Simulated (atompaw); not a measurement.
**Building the PAW (atompaw) potential for Am (Z = 95) (PBE, scalar-relativistic).**

atompaw 4.2.0.5 input, output lines left out:

```
Am 95
GGA-PBE scalarrelativistic loggrid 2001 logderivrange -6 5 276
7 7 6 5 0 0
7 0 1
7 1 0
6 2 1
5 3 6
0 0 0
c
c
c
c
c
v
v
c
c
c
c
v
v
c
c
c
v
c
c
2
3.00 2.15 2.80 2.65
n
n
y
-0.1
n
custom rrkj gramschmidtortho besselshape
3 0 troulliermartins
2.15
3.00
2.70
3.00
2.50
3.00
```

Question: Does the generator finish with these settings?

Answer: No. atompaw 4.2.0.5 stopped with "atompaw: The overlap operator has at least one negative eigenvalue!": the overlap operator built from these waves and projectors is not positive definite.

Time and hardware: the atompaw run behind this lasted 12 s of wall time on one thread (processor not recorded).
